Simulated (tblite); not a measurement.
Record of a relaxation.

C3H16Si4.
SMILES with atom numbers: `[CH3:1][CH:2]([CH3:3])[Si:4]([SiH3:5])([SiH3:6])[SiH3:7]` (hydrogens: H8, H9, H10 on C1; H11 on C2; H12, H13, H14 on C3; H15, H16, H17 on Si5; H18, H19, H20 on Si6; H21, H22, H23 on Si7)

Computed with GFN2-xTB (tblite), gas phase: L-BFGS steps from a force-field or distance-geometry start until the largest atomic force falls under 0.01 eV/Å. 9 of its 190 geometries are shown.

Step 0: E = -582.8786 eV, largest atomic force 2.053 eV/Å
```
atom  x, y, z in Å  |  force x, y, z in eV/Å
C1      1.659   -1.360   -0.728    0.055  -0.286  -0.067
C2      1.147    0.078   -0.594    1.712   0.029  -1.132
C3      2.172    0.805    0.250    0.895   0.530  -0.378
Si4    -0.580    0.191    0.041   -0.373  -0.323   0.305
Si5    -0.764   -0.055    2.253   -0.341   0.039   1.231
Si6    -1.701   -1.522   -0.883   -0.725  -0.516  -0.659
Si7    -1.625    2.058   -0.534   -0.651   1.413  -0.798
H8      2.502   -1.492   -0.025   -0.616  -0.379  -0.332
H9      0.807   -2.024   -0.502    1.083  -0.193  -0.037
H10     2.043   -1.560   -1.747   -0.304  -0.029   0.588
H11     1.182    0.513   -1.612   -0.080   0.086   0.333
H12     1.959    1.888    0.325    0.009  -0.606   0.319
H13     2.268    0.304    1.233   -0.052   0.652  -0.468
H14     3.142    0.719   -0.300   -0.446   0.149   0.680
H15    -0.769   -1.481    2.547    0.080  -0.110   0.322
H16    -2.102    0.464    2.631    0.313  -0.123   0.053
H17     0.239    0.674    3.017    0.021  -0.074   0.244
H18    -0.832   -2.391   -1.675   -0.405  -0.238  -0.101
H19    -2.715   -0.929   -1.761   -0.052  -0.267  -0.074
H20    -2.412   -2.210    0.188   -0.036  -0.286  -0.100
H21    -2.839    1.692   -1.293    0.144   0.244   0.124
H22    -2.044    2.857    0.622    0.031   0.090  -0.176
H23    -0.741    2.809   -1.443   -0.263   0.200   0.124
```

Step 24: E = -583.6740 eV, largest atomic force 0.178 eV/Å
```
atom  x, y, z in Å  |  force x, y, z in eV/Å
C1      1.743   -1.400   -0.716    0.065  -0.084  -0.001
C2      1.200    0.033   -0.600    0.161  -0.033  -0.068
C3      2.155    0.875    0.240    0.068   0.052   0.014
Si4    -0.630    0.128    0.026   -0.096   0.019   0.050
Si5    -0.717   -0.102    2.361   -0.013   0.015  -0.026
Si6    -1.838   -1.614   -0.993   -0.022   0.062   0.001
Si7    -1.574    2.186   -0.622    0.020  -0.013  -0.020
H8      2.569   -1.561   -0.027    0.034   0.066   0.075
H9      1.005   -2.168   -0.495   -0.105   0.074  -0.003
H10     2.120   -1.595   -1.717    0.004   0.001  -0.039
H11     1.215    0.480   -1.599   -0.074  -0.041  -0.084
H12     1.837    1.915    0.289   -0.096   0.005   0.025
H13     2.234    0.486    1.253   -0.052   0.013   0.025
H14     3.152    0.861   -0.201    0.030  -0.007   0.003
H15    -0.657   -1.493    2.818    0.010  -0.024   0.001
H16    -2.018    0.423    2.790    0.002  -0.018   0.029
H17     0.284    0.612    3.159    0.017   0.010  -0.028
H18    -1.104   -2.566   -1.833   -0.028   0.015   0.025
H19    -2.902   -1.077   -1.843   -0.005   0.002  -0.025
H20    -2.521   -2.397    0.041    0.017  -0.057  -0.006
H21    -2.811    1.919   -1.365   -0.001   0.027   0.032
H22    -1.948    3.006    0.536    0.009  -0.023  -0.018
H23    -0.799    3.078   -1.493    0.055  -0.061   0.038
```

Step 47: E = -583.7281 eV, largest atomic force 0.122 eV/Å
```
atom  x, y, z in Å  |  force x, y, z in eV/Å
C1      1.761   -1.405   -0.631    0.015   0.000   0.065
C2      1.148    0.003   -0.628   -0.007  -0.029   0.038
C3      2.015    0.969    0.182   -0.005  -0.017  -0.051
Si4    -0.687    0.053    0.021    0.025   0.067  -0.018
Si5    -0.667   -0.169    2.352    0.000  -0.008   0.023
Si6    -1.909   -1.642   -1.036   -0.033   0.021   0.007
Si7    -1.475    2.178   -0.595    0.040  -0.021  -0.007
H8      2.469   -1.499    0.187    0.034  -0.048   0.040
H9      1.012   -2.186   -0.499   -0.022   0.037  -0.048
H10     2.290   -1.618   -1.560    0.001   0.075   0.071
H11     1.132    0.366   -1.664   -0.006   0.009   0.074
H12     1.577    1.968    0.177    0.058  -0.007  -0.030
H13     2.106    0.650    1.221   -0.068  -0.044  -0.091
H14     3.024    1.034   -0.226   -0.027   0.011  -0.064
H15    -0.493   -1.544    2.820    0.012  -0.056   0.007
H16    -1.940    0.298    2.901   -0.066  -0.011  -0.001
H17     0.352    0.616    3.051    0.044   0.014   0.015
H18    -1.182   -2.526   -1.950    0.002   0.001   0.008
H19    -3.009   -1.072   -1.814   -0.015   0.031  -0.059
H20    -2.562   -2.503   -0.049    0.033  -0.060   0.037
H21    -2.713    2.119   -1.377    0.001  -0.003   0.012
H22    -1.753    3.046    0.553    0.005  -0.010  -0.016
H23    -0.502    2.893   -1.426   -0.022   0.051  -0.013
```

Step 71: E = -583.8441 eV, largest atomic force 0.076 eV/Å
```
atom  x, y, z in Å  |  force x, y, z in eV/Å
C1      1.698   -1.397   -0.423   -0.009  -0.028   0.007
C2      1.084   -0.019   -0.635   -0.021  -0.043  -0.008
C3      2.013    1.043   -0.059   -0.020  -0.028  -0.012
Si4    -0.718    0.099    0.078    0.003  -0.039  -0.013
Si5    -0.672   -0.297    2.392    0.024   0.001   0.010
Si6    -1.917   -1.591   -1.028   -0.019   0.008   0.001
Si7    -1.399    2.247   -0.570   -0.002   0.020   0.014
H8      1.859   -1.573    0.639    0.027  -0.017   0.003
H9      1.047   -2.183   -0.799   -0.006  -0.013  -0.027
H10     2.656   -1.484   -0.935    0.001   0.022   0.043
H11     1.000    0.156   -1.715    0.057  -0.017  -0.020
H12     1.572    2.035   -0.135    0.031   0.001   0.031
H13     2.219    0.827    0.988   -0.019   0.070   0.021
H14     2.963    1.053   -0.593    0.024   0.000   0.014
H15    -0.338   -1.683    2.744    0.008   0.031  -0.034
H16    -1.990   -0.046    2.985    0.005   0.013  -0.037
H17     0.271    0.537    3.145    0.008   0.005  -0.019
H18    -1.132   -2.343   -2.014   -0.038   0.013   0.000
H19    -3.075   -1.070   -1.759    0.001   0.016   0.000
H20    -2.450   -2.589   -0.096    0.017   0.003   0.000
H21    -2.652    2.225   -1.326   -0.042  -0.008   0.020
H22    -1.603    3.148    0.567   -0.021  -0.003   0.014
H23    -0.438    2.932   -1.442   -0.010  -0.004  -0.007
```

Step 94: E = -583.8702 eV, largest atomic force 0.030 eV/Å
```
atom  x, y, z in Å  |  force x, y, z in eV/Å
C1      1.730   -1.425   -0.393   -0.021   0.015   0.015
C2      1.133   -0.046   -0.654    0.009   0.008   0.005
C3      2.025    1.026   -0.036   -0.003   0.003   0.007
Si4    -0.685    0.091    0.010   -0.009  -0.004  -0.025
Si5    -0.625   -0.261    2.328    0.003  -0.013   0.003
Si6    -1.951   -1.570   -1.056   -0.006  -0.015  -0.009
Si7    -1.447    2.235   -0.556   -0.007  -0.007   0.018
H8      1.768   -1.623    0.677    0.008  -0.008   0.012
H9      1.135   -2.207   -0.862    0.004   0.009  -0.006
H10     2.746   -1.488   -0.782   -0.016  -0.006  -0.007
H11     1.119    0.114   -1.740   -0.004  -0.001   0.005
H12     1.623    2.023   -0.211    0.003  -0.009  -0.010
H13     2.106    0.875    1.039    0.011   0.007  -0.004
H14     3.029    0.987   -0.459    0.004   0.000   0.005
H15    -0.285   -1.639    2.697   -0.002   0.000   0.004
H16    -1.947    0.005    2.899   -0.001   0.001   0.005
H17     0.317    0.583    3.070    0.002   0.010  -0.005
H18    -1.256   -2.331   -2.100   -0.003   0.015   0.002
H19    -3.139   -1.002   -1.702    0.011  -0.004   0.007
H20    -2.445   -2.564   -0.098    0.004  -0.005  -0.008
H21    -2.756    2.174   -1.211   -0.012  -0.004   0.000
H22    -1.623    3.091    0.621    0.014   0.002  -0.004
H23    -0.579    2.980   -1.472    0.010   0.008  -0.009
```

Step 118: E = -583.8737 eV, largest atomic force 0.071 eV/Å
```
atom  x, y, z in Å  |  force x, y, z in eV/Å
C1      1.708   -1.428   -0.362    0.025  -0.002  -0.011
C2      1.124   -0.047   -0.640    0.013   0.029  -0.011
C3      2.025    1.028   -0.040   -0.002   0.000   0.018
Si4    -0.700    0.086    0.011    0.008  -0.008  -0.017
Si5    -0.630   -0.261    2.329   -0.007   0.002  -0.023
Si6    -1.937   -1.577   -1.092    0.007  -0.024   0.058
Si7    -1.446    2.237   -0.543   -0.041   0.027  -0.051
H8      1.770   -1.606    0.711   -0.006  -0.007  -0.026
H9      1.091   -2.207   -0.807    0.011  -0.010   0.024
H10     2.713   -1.515   -0.777   -0.016   0.000   0.018
H11     1.115    0.100   -1.727   -0.014  -0.014   0.002
H12     1.645    2.026   -0.257    0.022  -0.043  -0.007
H13     2.089    0.916    1.041   -0.012  -0.008  -0.004
H14     3.036    0.951   -0.442   -0.034   0.027  -0.003
H15    -0.266   -1.628    2.712    0.002  -0.025   0.007
H16    -1.945   -0.005    2.921   -0.009   0.004   0.003
H17     0.315    0.608    3.036    0.008   0.016   0.023
H18    -1.231   -2.254   -2.187   -0.026   0.019   0.015
H19    -3.161   -1.021   -1.673    0.001   0.000  -0.014
H20    -2.374   -2.637   -0.173    0.035   0.034  -0.045
H21    -2.792    2.194   -1.125    0.029  -0.005   0.025
H22    -1.537    3.123    0.621    0.014   0.000  -0.002
H23    -0.616    2.943   -1.526   -0.008  -0.011   0.021
```

Step 142: E = -583.8802 eV, largest atomic force 0.037 eV/Å
```
atom  x, y, z in Å  |  force x, y, z in eV/Å
C1      1.686   -1.447   -0.282    0.025  -0.021  -0.017
C2      1.113   -0.077   -0.628   -0.003  -0.007   0.006
C3      2.007    1.025   -0.075   -0.004   0.002   0.010
Si4    -0.713    0.090    0.009    0.018  -0.005   0.001
Si5    -0.645   -0.256    2.329   -0.008  -0.002   0.012
Si6    -1.908   -1.556   -1.154   -0.004   0.023  -0.005
Si7    -1.433    2.251   -0.530   -0.006   0.003   0.003
H8      1.739   -1.583    0.797    0.002   0.033  -0.002
H9      1.069   -2.245   -0.693   -0.014   0.009  -0.007
H10     2.692   -1.561   -0.684    0.017   0.009   0.002
H11     1.107    0.013   -1.722    0.007   0.004   0.000
H12     1.641    2.008   -0.366   -0.017   0.007  -0.005
H13     2.036    0.982    1.012    0.015  -0.005   0.030
H14     3.029    0.926   -0.441    0.004  -0.023  -0.017
H15    -0.232   -1.607    2.724   -0.012  -0.021  -0.005
H16    -1.968   -0.044    2.923    0.006   0.004  -0.011
H17     0.273    0.642    3.039   -0.013   0.012  -0.003
H18    -1.239   -2.006   -2.379   -0.020   0.003  -0.004
H19    -3.229   -1.066   -1.559    0.019  -0.018   0.009
H20    -2.137   -2.766   -0.360   -0.013  -0.019   0.012
H21    -2.858    2.248   -0.868   -0.014  -0.005  -0.016
H22    -1.292    3.192    0.584    0.023   0.017   0.011
H23    -0.741    2.864   -1.668   -0.006   0.000  -0.004
```

Step 165: E = -583.8859 eV, largest atomic force 0.032 eV/Å
```
atom  x, y, z in Å  |  force x, y, z in eV/Å
C1      1.718   -1.444   -0.253   -0.006   0.015  -0.001
C2      1.133   -0.085   -0.623    0.000   0.009   0.005
C3      2.021    1.029   -0.080    0.004  -0.003   0.000
Si4    -0.698    0.082   -0.002    0.004   0.004   0.001
Si5    -0.702   -0.266    2.317   -0.004   0.000  -0.001
Si6    -1.907   -1.556   -1.166    0.002   0.002  -0.003
Si7    -1.411    2.252   -0.532    0.004  -0.026  -0.019
H8      1.779   -1.549    0.830   -0.004  -0.002   0.003
H9      1.103   -2.254   -0.641   -0.006  -0.005  -0.011
H10     2.724   -1.560   -0.657    0.004   0.006  -0.007
H11     1.130   -0.009   -1.717    0.011   0.006   0.011
H12     1.631    2.010   -0.351   -0.004  -0.018   0.003
H13     2.082    0.972    1.006   -0.007   0.009  -0.011
H14     3.033    0.949   -0.477   -0.011  -0.008   0.008
H15    -0.311   -1.618    2.731   -0.003   0.000  -0.004
H16    -2.050   -0.049    2.849    0.005  -0.002  -0.001
H17     0.180    0.641    3.060    0.002  -0.002  -0.002
H18    -1.368   -1.868   -2.494    0.001   0.005   0.009
H19    -3.290   -1.122   -1.378   -0.002  -0.001   0.005
H20    -1.987   -2.839   -0.460    0.005   0.004   0.005
H21    -2.868    2.281   -0.672    0.000   0.003  -0.001
H22    -1.080    3.238    0.501    0.006   0.013   0.018
H23    -0.866    2.793   -1.781   -0.001  -0.009  -0.006
```

Step 189: E = -583.8877 eV, largest atomic force 0.010 eV/Å
```
atom  x, y, z in Å  |  force x, y, z in eV/Å
C1      1.721   -1.439   -0.254   -0.003   0.007   0.000
C2      1.135   -0.079   -0.614   -0.006  -0.003  -0.001
C3      2.018    1.034   -0.061   -0.003  -0.005  -0.001
Si4    -0.699    0.084   -0.001    0.001   0.001  -0.002
Si5    -0.723   -0.274    2.316    0.002  -0.001   0.000
Si6    -1.905   -1.556   -1.162    0.009   0.002   0.001
Si7    -1.396    2.251   -0.551    0.000  -0.003  -0.004
H8      1.774   -1.558    0.827   -0.002  -0.001  -0.003
H9      1.111   -2.246   -0.658    0.003   0.002   0.000
H10     2.730   -1.545   -0.653    0.000  -0.007   0.004
H11     1.139    0.006   -1.708   -0.001   0.004   0.002
H12     1.648    2.012   -0.364    0.000  -0.006   0.008
H13     2.044    0.999    1.027    0.001  -0.001  -0.006
H14     3.041    0.933   -0.424   -0.003   0.006   0.006
H15    -0.348   -1.633    2.719    0.001  -0.005  -0.002
H16    -2.074   -0.052    2.840    0.001   0.002  -0.002
H17     0.160    0.617    3.076    0.005   0.002  -0.002
H18    -1.443   -1.780   -2.536    0.003  -0.001   0.001
H19    -3.318   -1.185   -1.261   -0.009   0.003   0.003
H20    -1.874   -2.871   -0.513    0.001  -0.006   0.001
H21    -2.859    2.327   -0.573   -0.001  -0.003  -0.001
H22    -0.950    3.267    0.408    0.001   0.008  -0.002
H23    -0.940    2.713   -1.866    0.000   0.004   0.000
```

**Question.** Summarise the path.

**Answer.** The energy falls by 1.0091 eV from step 0 to step 189; nine tenths of that is first reached at step 59. It falls at every step. The largest force goes from 2.053 to 0.010 eV/Å. Among the bonds Si4–Si7 changes most, from 2.216 to 2.343 Å; the atoms move by 0.717 Å rms after alignment.

**Question.** Follow the three bonds and two angles with the largest change from start to end.

**Answer.** 
```json
{"step": "0", "E above end (eV)": "1.0091", "largest force (eV/Å)": "2.053", "Si4–Si7 (Å)": "2.216", "Si4–Si5 (Å)": "2.233", "Si4–Si6 (Å)": "2.246", "H18–Si6–H20 (°)": "114.1", "C2–Si4–Si7 (°)": "113.8"}
{"step": "8", "E above end (eV)": "0.3316", "largest force (eV/Å)": "0.543", "Si4–Si7 (Å)": "2.312", "Si4–Si5 (Å)": "2.325", "Si4–Si6 (Å)": "2.332", "H18–Si6–H20 (°)": "106.6", "C2–Si4–Si7 (°)": "111.5"}
{"step": "16", "E above end (eV)": "0.2359", "largest force (eV/Å)": "0.117", "Si4–Si7 (Å)": "2.349", "Si4–Si5 (Å)": "2.347", "Si4–Si6 (Å)": "2.355", "H18–Si6–H20 (°)": "105.2", "C2–Si4–Si7 (°)": "111.4"}
{"step": "25", "E above end (eV)": "0.2101", "largest force (eV/Å)": "0.161", "Si4–Si7 (Å)": "2.350", "Si4–Si5 (Å)": "2.340", "Si4–Si6 (Å)": "2.348", "H18–Si6–H20 (°)": "106.8", "C2–Si4–Si7 (°)": "109.0"}
{"step": "33", "E above end (eV)": "0.1845", "largest force (eV/Å)": "0.144", "Si4–Si7 (Å)": "2.351", "Si4–Si5 (Å)": "2.346", "Si4–Si6 (Å)": "2.347", "H18–Si6–H20 (°)": "105.3", "C2–Si4–Si7 (°)": "106.5"}
{"step": "41", "E above end (eV)": "0.1708", "largest force (eV/Å)": "0.094", "Si4–Si7 (Å)": "2.345", "Si4–Si5 (Å)": "2.352", "Si4–Si6 (Å)": "2.347", "H18–Si6–H20 (°)": "106.1", "C2–Si4–Si7 (°)": "105.4"}
{"step": "49", "E above end (eV)": "0.1526", "largest force (eV/Å)": "0.196", "Si4–Si7 (Å)": "2.346", "Si4–Si5 (Å)": "2.349", "Si4–Si6 (Å)": "2.354", "H18–Si6–H20 (°)": "106.7", "C2–Si4–Si7 (°)": "104.5"}
{"step": "58", "E above end (eV)": "0.1039", "largest force (eV/Å)": "0.277", "Si4–Si7 (Å)": "2.365", "Si4–Si5 (Å)": "2.339", "Si4–Si6 (Å)": "2.351", "H18–Si6–H20 (°)": "104.1", "C2–Si4–Si7 (°)": "102.0"}
{"step": "66", "E above end (eV)": "0.0514", "largest force (eV/Å)": "0.130", "Si4–Si7 (Å)": "2.356", "Si4–Si5 (Å)": "2.353", "Si4–Si6 (Å)": "2.348", "H18–Si6–H20 (°)": "105.3", "C2–Si4–Si7 (°)": "102.4"}
{"step": "74", "E above end (eV)": "0.0391", "largest force (eV/Å)": "0.083", "Si4–Si7 (Å)": "2.352", "Si4–Si5 (Å)": "2.349", "Si4–Si6 (Å)": "2.343", "H18–Si6–H20 (°)": "106.4", "C2–Si4–Si7 (°)": "103.2"}
{"step": "82", "E above end (eV)": "0.0245", "largest force (eV/Å)": "0.059", "Si4–Si7 (Å)": "2.348", "Si4–Si5 (Å)": "2.345", "Si4–Si6 (Å)": "2.346", "H18–Si6–H20 (°)": "106.3", "C2–Si4–Si7 (°)": "105.9"}
{"step": "90", "E above end (eV)": "0.0192", "largest force (eV/Å)": "0.055", "Si4–Si7 (Å)": "2.346", "Si4–Si5 (Å)": "2.344", "Si4–Si6 (Å)": "2.344", "H18–Si6–H20 (°)": "105.9", "C2–Si4–Si7 (°)": "106.5"}
{"step": "99", "E above end (eV)": "0.0171", "largest force (eV/Å)": "0.024", "Si4–Si7 (Å)": "2.345", "Si4–Si5 (Å)": "2.348", "Si4–Si6 (Å)": "2.344", "H18–Si6–H20 (°)": "106.0", "C2–Si4–Si7 (°)": "106.5"}
{"step": "107", "E above end (eV)": "0.0163", "largest force (eV/Å)": "0.019", "Si4–Si7 (Å)": "2.344", "Si4–Si5 (Å)": "2.345", "Si4–Si6 (Å)": "2.346", "H18–Si6–H20 (°)": "105.9", "C2–Si4–Si7 (°)": "106.4"}
{"step": "115", "E above end (eV)": "0.0153", "largest force (eV/Å)": "0.038", "Si4–Si7 (Å)": "2.344", "Si4–Si5 (Å)": "2.344", "Si4–Si6 (Å)": "2.349", "H18–Si6–H20 (°)": "105.6", "C2–Si4–Si7 (°)": "106.5"}
{"step": "123", "E above end (eV)": "0.0117", "largest force (eV/Å)": "0.037", "Si4–Si7 (Å)": "2.346", "Si4–Si5 (Å)": "2.345", "Si4–Si6 (Å)": "2.346", "H18–Si6–H20 (°)": "106.0", "C2–Si4–Si7 (°)": "107.0"}
{"step": "131", "E above end (eV)": "0.0097", "largest force (eV/Å)": "0.044", "Si4–Si7 (Å)": "2.344", "Si4–Si5 (Å)": "2.345", "Si4–Si6 (Å)": "2.344", "H18–Si6–H20 (°)": "105.5", "C2–Si4–Si7 (°)": "107.2"}
{"step": "140", "E above end (eV)": "0.0082", "largest force (eV/Å)": "0.030", "Si4–Si7 (Å)": "2.343", "Si4–Si5 (Å)": "2.347", "Si4–Si6 (Å)": "2.343", "H18–Si6–H20 (°)": "105.7", "C2–Si4–Si7 (°)": "107.1"}
{"step": "148", "E above end (eV)": "0.0047", "largest force (eV/Å)": "0.049", "Si4–Si7 (Å)": "2.342", "Si4–Si5 (Å)": "2.345", "Si4–Si6 (Å)": "2.341", "H18–Si6–H20 (°)": "105.7", "C2–Si4–Si7 (°)": "107.3"}
{"step": "156", "E above end (eV)": "0.0028", "largest force (eV/Å)": "0.024", "Si4–Si7 (Å)": "2.343", "Si4–Si5 (Å)": "2.345", "Si4–Si6 (Å)": "2.342", "H18–Si6–H20 (°)": "105.9", "C2–Si4–Si7 (°)": "107.2"}
{"step": "164", "E above end (eV)": "0.0019", "largest force (eV/Å)": "0.028", "Si4–Si7 (Å)": "2.344", "Si4–Si5 (Å)": "2.345", "Si4–Si6 (Å)": "2.345", "H18–Si6–H20 (°)": "105.7", "C2–Si4–Si7 (°)": "107.2"}
{"step": "173", "E above end (eV)": "0.0013", "largest force (eV/Å)": "0.026", "Si4–Si7 (Å)": "2.343", "Si4–Si5 (Å)": "2.343", "Si4–Si6 (Å)": "2.343", "H18–Si6–H20 (°)": "105.6", "C2–Si4–Si7 (°)": "107.0"}
{"step": "181", "E above end (eV)": "0.0004", "largest force (eV/Å)": "0.035", "Si4–Si7 (Å)": "2.342", "Si4–Si5 (Å)": "2.344", "Si4–Si6 (Å)": "2.344", "H18–Si6–H20 (°)": "105.8", "C2–Si4–Si7 (°)": "106.6"}
{"step": "189", "E above end (eV)": "0.0000", "largest force (eV/Å)": "0.010", "Si4–Si7 (Å)": "2.343", "Si4–Si5 (Å)": "2.345", "Si4–Si6 (Å)": "2.344", "H18–Si6–H20 (°)": "105.7", "C2–Si4–Si7 (°)": "106.5"}
```

The cost below is that of the whole relaxation. Hardware: an Arm Neoverse V2 with one thread, shared host. Cost: 2.0 s of wall time.
